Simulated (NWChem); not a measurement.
```tsv
	SMILES	formula	geometry optimised at
A	[SiH3][PbH]	PbSiH4, singlet	PBE0/def2-SVP
B	[Se]=[Sn]	SnSe, singlet	PBE0/def2-SVP
C	[F][Al]([SiH3])[SiH3]	AlSi2H6F	B3LYP/6-31G* (spherical d)
D	C(C)B(CC)CC	C6H15B	PBE0/def2-SVP
```

Rank by dipole moment, lowest first, as NWChem gives it at HCTH/407/def2-SVP; def2 core potentials past Kr. Flexible species stand in one conformer each, which need not be the lowest.

D (0.11 D), C (0.98 D), A (1.89 D), B (2.53 D)
